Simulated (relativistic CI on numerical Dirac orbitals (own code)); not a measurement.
## Calculated levels, S⁷⁺

Method of calculation: Dirac-Coulomb-Breit CI, orbitals from a KLI potential per configuration, QED by a radiative potential, valence Slater integrals scaled by 0.9, P86 correlation estimate, and configurations built on the next ion tied to the tabulated ionisation energy (semi-empirical) (own radial code, finite nucleus).

CI space (outside the closed core 1s2): 2s2 2p5, 2s2 2p4 3s, 2s2 2p4 3p, 2s2 2p4 3d, 2s2 2p4 4s, 2s 2p6, 2p6 3s, 2p6 3p, 2s 2p5 3s, 2p6 3d, 2s 2p5 3p, 2s2 2p4 4p, 2s2 2p4 4d, 2s2 2p4 4f, 2s 2p5 3d, 2s2 2p3 3s2, 2s2 2p3 3s 3p, 2s2 2p3 3p2, 2s 2p5 4s, 2s2 2p3 3s 3d, 2s 2p5 4p, 2s 2p5 4d, 2s2 2p3 3p 3d, 2s 2p5 4f. Levels of other configurations are missing.

| No. | Configuration | Term | J | E (cm⁻¹) | % | Next component (%) |
| --- | --- | --- | --- | --- | --- | --- |
| 41 | 2p4(3P) 3d | 4F | 3/2 | 1837333 | 84 | 14 4P |
| 42 | 2p4(3P) 3d | 4P | 3/2 | 1838215 | 81 | 14 4F |
| 43 | 2p4(3P) 3d | 2F | 7/2 | 1838561 | 79 | 18 4F |
| 44 | 2p4(3P) 3d | 4P | 5/2 | 1840930 | 85 | 5 2F |
| 45 | 2p4(3P) 3d | 2F | 5/2 | 1843195 | 80 | 9 4P |
| 46 | 2p4(3P) 3d | 2P | 1/2 | 1844259 | 97 | 2 4D |
| 47 | 2p4(3P) 3d | 2D | 3/2 | 1847122 | 66 | 30 2P |
| 48 | 2p4(3P) 3d | 2D | 5/2 | 1852516 | 87 | 10 2F |
| 49 | 2p4(3P) 3d | 2P | 3/2 | 1852597 | 69 | 30 2D |
| 50 | 2p4(1D) 3d | 2G | 7/2 | 1879335 | 99 | 1 2F |
| 51 | 2p4(1D) 3d | 2G | 9/2 | 1879396 | 99 | 1 4F |
| 52 | 2p4(1D) 3d | 2S | 1/2 | 1889982 | 96 | 2 2P |
| 53 | 2p4(1D) 3d | 2F | 5/2 | 1892500 | 93 | 7 2D |
| 54 | 2p4(1D) 3d | 2F | 7/2 | 1893160 | 99 |  |
| 55 | 2p4(1D) 3d | 2P | 3/2 | 1895763 | 98 | 1 2D |
| 56 | 2p4(1D) 3d | 2D | 5/2 | 1897474 | 92 | 7 2F |
| 57 | 2p4(1D) 3d | 2P | 1/2 | 1899094 | 97 | 2 2S |
| 58 | 2p4(1D) 3d | 2D | 3/2 | 1900646 | 99 |  |
| 59 | 2p4(1S) 3d | 2D | 5/2 | 1944052 | 97 | 2 2p6 3d 2D |
| 60 | 2p4(1S) 3d | 2D | 3/2 | 1945174 | 97 | 2 2p6 3d 2D |
| 61 | 2s 2p5 3s‡ | 4P° | 5/2 | 2025548 | 98 | 1 2s2 2p4 4p 4P° |
| 62 | 2s 2p5 3s‡ | 4P° | 3/2 | 2030945 | 96 | 1 2P° |
| 63 | 2s 2p5 3s‡ | 4P° | 1/2 | 2034816 | 97 | 1 2s2 2p4 4p 4P° |
| 64 | 2s 2p5 3s‡ | 2P° | 3/2 | 2054203 | 96 | 1 4P° |
| 65 | 2s 2p5 3s‡ | 2P° | 1/2 | 2060609 | 97 | 1 2s2 2p4 4p 2P° |
| 66 | 2p4(3P) 4s | 4P | 5/2 | 2093170 | 95 | 4 2s 2p5 3p 4P |
| 67 | 2p4(3P) 4s | 4P | 3/2 | 2097645 | 66 | 29 2P |
| 68 | 2p4(3P) 4s | 4P | 1/2 | 2102423 | 92 | 5 2s 2p5 3p 4P |
| 69 | 2p4(3P) 4s | 2P | 3/2 | 2103991 | 68 | 29 4P |
| 70 | 2p4(3P) 4s | 2P | 1/2 | 2109767 | 95 | 3 4P |
| 71 | 2s 2p5 3p‡ | 4S | 3/2 | 2124445 | 98 | 1 4P |
| 72 | 2p4(3P) 4p | 4P° | 5/2 | 2137972 | 79 | 19 4D° |
| 73 | 2s 2p5 3p‡ | 4D | 7/2 | 2138874 | 99 |  |
| 74 | 2p4(3P) 4p | 4P° | 3/2 | 2139398 | 73 | 12 4S° |
| 75 | 2p4(3P) 4p | 4D° | 7/2 | 2140064 | 99 | 1 2F° |
| 76 | 2s 2p5 3p‡ | 4D | 5/2 | 2140659 | 87 | 7 2D |
| 77 | 2p4(3P) 4p | 2D° | 5/2 | 2142078 | 60 | 32 4D° |
| 78 | 2p4(3P) 4p | 4P° | 1/2 | 2142475 | 69 | 16 2S° |
| 79 | 2s 2p5 3p‡ | 4D | 3/2 | 2143439 | 88 | 4 2D |
| 80 | 2s 2p5 3p‡ | 4D | 1/2 | 2145829 | 96 | 2 4P |
| 81 | 2p4(3P) 4p | 4D° | 3/2 | 2146571 | 60 | 21 2D° |
| 82 | 2p4(3P) 4p | 4D° | 5/2 | 2148488 | 49 | 38 2D° |
| 83 | 2p4(3P) 4p | 4D° | 1/2 | 2148964 | 67 | 19 4P° |
| 84 | 2p4(3P) 4p | 2S° | 1/2 | 2149097 | 52 | 26 4D° |
| 85 | 2p4(1D) 4s | 2D | 5/2 | 2149116 | 55 | 37 2s 2p5 3p 2D |

Energies count from the lowest computed level; ° marks odd parity. Percentages are summed over parent terms; the parents shown are those of the largest component, closed shells are left out there. ‡ marks configurations that were not tied to measured data.

The mean weight of the leading LS term, summed over parents, in these 45 levels is 85 %, and that of the leading jj configuration (from the same eigenvectors) 58 %, so LS coupling describes them better.

Configurations that consist of the next ion and one excited electron were tied to the tabulated ionisation energy; Rydberg ones are usually within 1,000 to 3,000 cm⁻¹ and the lowest ones within about 6,000 (9,000 in d shells), while levels on excited terms of the next ion carry the error of that term, and the other configurations can be misplaced by 10,000 cm⁻¹ or more. Rates follow the energies as ν³ (E1, M1) or ν⁵ (E2), so rates, branching and lifetimes can be off by large factors.

LS names give the leading component of a level, which can be under half, so a name can repeat, a term be missing and a line seem to break the LS rules.

Run time: the run behind this took 1.3 s (wall time) on one thread (processor not recorded).
